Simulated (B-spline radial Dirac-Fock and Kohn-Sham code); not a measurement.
## Magnetic form factor of the 4f shell of No⁵³⁺

System: nobelium as No⁵³⁺, configuration [Kr] 4d10 4f3.

Model: Dirac-Fock orbitals of the configuration average with a finite nucleus. Program: a radial finite-basis atomic code. ⟨j_K⟩ is the integral of the 4f radial density with the spherical Bessel function j_K(4πsr), s = sin θ/λ.

Hund's rules give S = 3/2, L = 6, J = 9/2 for 4f3, so g = 0.727, and the dipole approximation is F = ⟨j0⟩ + C₂⟨j2⟩ with C₂ = (2 − g)/g = 1.750.

```
s (Å⁻¹)    ⟨j0⟩    ⟨j2⟩    ⟨j4⟩    ⟨j6⟩  F (dipole)
      0  1.0000  0.0000  0.0000  0.0000      1.0000
   0.05  0.9986  0.0006  0.0000  0.0000      0.9996
    0.1  0.9945  0.0022  0.0000  0.0000      0.9983
   0.15  0.9876  0.0049  0.0000  0.0000      0.9963
    0.2  0.9781  0.0087  0.0000  0.0000      0.9934
   0.25  0.9660  0.0135  0.0001  0.0000      0.9896
    0.3  0.9514  0.0192  0.0001  0.0000      0.9851
   0.35  0.9344  0.0259  0.0003  0.0000      0.9797
    0.4  0.9151  0.0333  0.0004  0.0000      0.9735
   0.45  0.8937  0.0415  0.0007  0.0000      0.9665
    0.5  0.8704  0.0504  0.0010  0.0000      0.9586
    0.6  0.8185  0.0697  0.0021  0.0000      0.9405
    0.7  0.7608  0.0905  0.0037  0.0001      0.9192
    0.8  0.6989  0.1120  0.0060  0.0002      0.8948
    0.9  0.6343  0.1333  0.0091  0.0004      0.8676
      1  0.5684  0.1538  0.0131  0.0007      0.8376
    1.1  0.5027  0.1728  0.0179  0.0011      0.8051
    1.2  0.4384  0.1897  0.0235  0.0018      0.7705
    1.4  0.3182  0.2159  0.0371  0.0038      0.6960
    1.6  0.2141  0.2304  0.0526  0.0071      0.6172
```

Radial moments of the shell: ⟨r²⟩ = 0.07501, ⟨r⁴⟩ = 0.008816, ⟨r⁶⟩ = 0.001499 in powers of bohr.

Values without a named source are computed, but for edge energies of neutral atoms, which are taken from tables.
